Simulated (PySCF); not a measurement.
Astatine: a sound run and one with changed settings

Sound run: At [Xe] 4f14 5d10 6s2 6p5, At⁺ [Xe] 4f14 5d10 6s2 6p4. Computed with PySCF 2.14 in cc-pVTZ-PP with ECP60MDF (5s4p3d1f, 39 functions), with a scalar-relativistic core potential. In the sound run the correlated levels freeze 5s2 5p6 5d10 outside the core potential. The sound run starts from symmetry-adapted Hartree-Fock orbitals and uses a fine grid where one is needed.

Changed run: all electrons correlated in a basis built for the valence shell.

```csv
species,method,sound run (hartree),changed run (hartree),converged
At,MP2,-261.45870,-261.56903,yes
At⁺,MP2,-261.10179,-261.20725,yes
```

Ionisation energy of At:

| method | sound run (eV) | changed run (eV) |
| --- | --- | --- |
| UHF | 9.036 | 9.036 |
| MP2 | 9.712 | 9.844 |
| SCS-MP2 | 9.714 | 9.798 |

A valence basis has no tight correlating functions, so it recovers only part of the core correlation, and not evenly between atom and ion.

For comparison, NIST gives 9.318 eV between the lowest levels.

Run times: 12 of the runs behind this (PySCF) needed 0.01 to 1.1 s of wall time each (median 0.21 s), on one thread of AMD EPYC 9R14. The hosts were shared, so the times are rough. Work shared with other runs, such as the integrals, isn't counted.
